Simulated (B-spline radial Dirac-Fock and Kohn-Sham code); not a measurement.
Calculated with an atomic code on a B-spline grid, using ΔSCF Dirac-Fock with Breit, self-energy and vacuum polarisation, finite nucleus, configuration average. Free atoms and ions in their tabulated ground configurations, energies from the vacuum level.

Question: Order these levels by binding energy, lowest first.
A. Np⁷⁺ 6p
B. Rn 5s
C. Ho⁺ 4d5/2
D. Mt⁷⁺ 6p3/2
E. Ga 3p3/2
F. Mn⁴⁺ 3p1/2

Answer: A (108.3 eV), E (114.2 eV), F (123.2 eV), D (138.5 eV), C (177.0 eV), B (222.3 eV).
